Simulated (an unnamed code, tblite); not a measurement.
Forces on (MeMg-mu-OH)2 (C₂H₈Mg₂O₂) at its r2SCAN-D4/def2-SVP geometry. The state is a singlet with charge 0.

The xTB rows come from tblite.

GFN1-xTB (tblite), largest force 0.49 eV/Å:

```xyz
14
positions Å, forces eV/Å
C    -3.365    0.870    0.824   -0.458    0.106    0.121
C     3.364   -0.879   -0.821    0.451   -0.133   -0.120
Mg   -1.384    0.372    0.335   -0.115    0.024    0.030
Mg    1.389   -0.350   -0.340    0.114   -0.033   -0.027
O     0.386    0.395    1.164    0.126    0.126    0.383
O    -0.381   -0.370   -1.170   -0.125   -0.125   -0.383
H    -3.436    1.772    1.459    0.192   -0.347   -0.258
H    -3.877    0.063    1.383    0.344    0.235   -0.234
H    -3.991    1.069   -0.066    0.379   -0.108    0.258
H     0.672    0.681    2.035    0.020    0.020    0.059
H     3.699   -0.447   -1.782   -0.281   -0.100    0.368
H     4.096   -0.547   -0.062   -0.414   -0.066   -0.214
H     3.496   -1.973   -0.917   -0.211    0.420    0.076
H    -0.667   -0.656   -2.042   -0.020   -0.019   -0.059
```

GFN2-xTB (tblite), largest force 0.86 eV/Å:

```
C -0.809 0.178 0.220
C 0.794 -0.240 -0.216
Mg 0.635 -0.161 -0.159
Mg -0.633 0.170 0.159
O -0.020 -0.022 -0.060
O 0.020 0.018 0.061
H 0.202 -0.459 -0.342
H 0.406 0.342 -0.307
H 0.461 -0.131 0.369
H -0.031 -0.031 -0.094
H -0.322 -0.152 0.493
H -0.508 -0.105 -0.308
H -0.225 0.561 0.090
H 0.031 0.030 0.094
```

PBE-D4/def2-TZVP (unnamed code), largest force 0.20 eV/Å:

```
C -0.185 0.035 0.056
C 0.177 -0.060 -0.056
Mg -0.183 0.044 0.043
Mg 0.182 -0.049 -0.040
O -0.004 -0.002 -0.013
O 0.004 0.006 0.011
H 0.059 -0.069 -0.051
H 0.089 0.047 -0.054
H 0.091 -0.026 0.036
H 0.049 0.048 0.147
H -0.075 -0.014 0.074
H -0.096 -0.003 -0.027
H -0.060 0.092 0.019
H -0.049 -0.048 -0.147
```

Wall times with 14 atoms in the input: PBE-D4/def2-TZVP single point in the unnamed code, 1.6 s on 4 threads, on Intel Xeon 6975P-C. The times give a sense of scale. The hosts were shared, so the times are rough. The unnamed code was a development build.
